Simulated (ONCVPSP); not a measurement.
## PBE ONCV dataset for Pd, fully relativistic all-electron reference.

Input for ONCVPSP 4.0.1:

```
# ATOM AND REFERENCE CONFIGURATION
# atsym  z   nc   nv     iexc    psfile
  Pd 46.00    6    3        4      upf
#
#   n    l    f
    1    0    2.00
    2    0    2.00
    2    1    6.00
    3    0    2.00
    3    1    6.00
    3    2   10.00
    4    0    2.00
    4    1    6.00
    4    2   10.00
#
# PSEUDOPOTENTIAL AND OPTIMIZATION
# lmax
    2
#
#   l,   rc,      ep,       ncon, nbas, qcut
    0    1.60    0.00    5    9    9.20
    1    0.40    0.00    4    8   18.30
    2    1.25    0.00    4    8    7.50
#
# LOCAL POTENTIAL
# lloc, lpopt,  rc(5),   dvloc0
    4    5    0.30    0.00
#
# VANDERBILT-KLEINMAN-BYLANDER PROJECTORs
# l, nproj, debl
    0    2    0.30
    1    2    3.00
    2    1    1.80
#
# MODEL CORE CHARGE
# icmod, fcfact, rcfact
    1    0.25    0.00
#
# LOG DERIVATIVE ANALYSIS
# epsh1, epsh2, depsh
   -5.00    5.00    0.04
#
# OUTPUT GRID
# rlmax, drl
    6.00    0.01
#
# TEST CONFIGURATIONS
# ncnf
    4
# nvcnf
#   n    l    f
    3
    4    0    2.00
    4    1    6.00
    4    2    9.00
#
    3
    4    0    2.00
    4    1    6.00
    4    2    8.00
#
    3
    4    0    2.00
    4    1    6.00
    4    2    7.00
#
    3
    4    0    2.00
    4    1    6.00
    4    2    6.00
#
```

Command:

```bash
oncvpspr.x < Pd.dat > Pd.out
```

The program printed (shortened: citation, most of the input echo, consistency checks and plot data are left out):

```
[... start of the log left out ...]
         0.00100     0.02721       29.33
         0.00010     0.00272      114.19
         0.00001     0.00027      150.15

Calculating optimized projector #   1

 for l=   2

    Fraction of norm inside rc  0.412347
    Optimizing pswf for qcut=   7.50 a_B^-1,  ecut=  28.15 Ha
    Residual kinetic energy error=  1.51D-03 Ha

    Energy error per electron        Cutoff
         Ha          eV             Ha
         0.01000     0.27211       22.56
         0.00100     0.02721       30.02
         0.00010     0.00272      121.11
         0.00001     0.00027      151.66

Construct Vanderbilt / Kleinmman-Bylander projectors

B matrix Hermiticity error, ll=  0  kap= -1
   1   2   -2.7929D-04

  Orthonormal projector coefficients  4.3992E+01  2.4360E+00

B matrix Hermiticity error, ll=  1  kap= -2
   1   2    4.0330D-04

  Orthonormal projector coefficients  1.6974E+03  5.7552E+01

B matrix Hermiticity error, ll=  1  kap=  1
   1   2    4.3770D-04

  Orthonormal projector coefficients  9.2126E+02  5.5746E+01
oncvpsp_r: lschvkbb convergence ERROR, n= 2  l= 1
```

The run stopped because the bound-state solver with the separable projectors failed.

The run took about 4.1 s on one core of a shared server CPU.
